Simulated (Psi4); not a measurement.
Here is a job for Psi4.
```
memory 2 GB

molecule mol {
1 2
  I    -0.000000   -0.000000   -0.030036
  H     0.000000    0.000000    1.591930
}

set basis def2-svpd
set reference uks

energy('revpbe')
print_variables()
```

### Question
What does this run give for the nuclear repulsion energy, number of basis functions, <S^2>, total energy?

### Answer

```json
{
  "nuclear_repulsion_energy": "8.1564 Eh",
  "number_of_basis_functions": "43",
  "<S^2>": "0.752",
  "total_energy": "-297.9548 Eh"
}
```

These values belong to the state on which the SCF converged, which isn't shown to be the lowest.
